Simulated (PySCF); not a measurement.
# Bonding in `CC(=O)C[P@@]1(=O)C[C@H]1C`

Species: C6H11O2P.
SMILES with atom numbers: `[CH3:1][C:2](=[O:3])[CH2:4][P@@:5]1(=[O:6])[CH2:7][C@H:8]1[CH3:9]` (hydrogens: H10, H11, H12 on C1; H13, H14 on C4; H15, H16 on C7; H17 on C8; H18, H19, H20 on C9)

Geometry (GFN2-xTB, Å), atoms numbered from 1 in this order:
```
atom  x, y, z in Å
C1     2.8568    0.4810   -0.8705
C2     1.6594    0.8920   -0.0735
O3     1.1769    1.9950   -0.0871
C4     1.0276   -0.2313    0.7235
P5    -0.1371   -0.9996   -0.4788
O6     0.4775   -1.6947   -1.6197
C7    -1.6893   -1.5283    0.2864
C8    -1.7599   -0.2059   -0.5559
C9    -2.1654    1.0567    0.1559
H10    3.2181    1.3097   -1.4733
H11    3.6485    0.1344   -0.2092
H12    2.5662   -0.3499   -1.5132
H13    1.7463   -0.9962    1.0181
H14    0.4769    0.1509    1.5795
H15   -1.8544   -1.4070    1.3470
H16   -2.1920   -2.3917   -0.1276
H17   -2.2457   -0.3368   -1.5198
H18   -1.6688    1.1422    1.1187
H19   -3.2426    1.0592    0.3231
H20   -1.9042    1.9307   -0.4362
```

Bond orders from the PBE0/pcSseg-1 density (PySCF). The structure is a single GFN2-xTB conformer in the gas phase; no vibrational or solvent corrections.

How far do the computed orders between heavy atoms stray from the drawn ones?

The largest departure is 0.174, at P5–O6 (drawn double, 1.826). Drawn single, order below 0.88: C4–P5 (0.879), C7–C8 (0.864) and C8–P5 (0.865).

Give the Mayer order of every bond between heavy atoms, beside its length.

```tsv
bond	drawn as	length (Å)	Mayer order
C1–C2	single	1.496	1.004
C2–O3	double	1.204	2.018
C2–C4	single	1.515	0.946
C4–P5	single	1.842	0.879
P5–O6	double	1.471	1.826
P5–C7	single	1.809	0.894
C7–C8	single	1.569	0.864
C8–C9	single	1.505	1.020
C8–P5	single	1.808	0.865
```

By pair of heavy elements: C–C: lowest C7–C8 (0.864, 1.569 Å), highest C8–C9 (1.020, 1.505 Å). C–P: lowest C8–P5 (0.865, 1.808 Å), highest P5–C7 (0.894, 1.809 Å).

And the bonds to hydrogen?

C–H: 0.92 to 0.96 (11 bonds).

Sum the orders of all bonds at each heavy atom with more than one neighbour and set the sums beside the valence in the SMILES.

C1 3.818 (drawn 4), C2 3.968 (drawn 4), C4 3.674 (drawn 4), P5 4.464 (drawn 5), C7 3.636 (drawn 4), C8 3.685 (drawn 4), C9 3.890 (drawn 4). Orders between atoms that aren't bonded are not in these sums.

Mayer orders depend on the basis set.

Timing: the PBE0/pcSseg-1 NMR shielding run behind this (20 atoms in its input) took 39 s (wall time) on one thread of Arm Neoverse V1, with a peak memory of 1 GiB. The host was shared with other jobs.
